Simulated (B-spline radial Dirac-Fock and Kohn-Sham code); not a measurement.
**What relativity does to the binding energies of Ra⁸⁴⁺**

System: Ra⁸⁴⁺, [He] 2s2.

Both columns are ΔSCF binding energies of the configuration average from a radial B-spline solver: non-relativistic Hartree-Fock with a point nucleus, and Dirac-Fock with a finite nucleus and the Coulomb interaction alone, averaged over the two j levels with weights 2j+1.

```
shell  Hartree-Fock (eV)  Dirac-Fock (eV)  shift (eV)  shift (%)
   1s           102929.2         116188.8   +13259.55     +12.88
   2s            25040.2          29122.5    +4082.25     +16.30
```

Relativity binds 1s, 2s more strongly, among those listed most of all 2s in relative terms.

Values without a named source are computed, but for edge energies of neutral atoms, which are taken from tables.
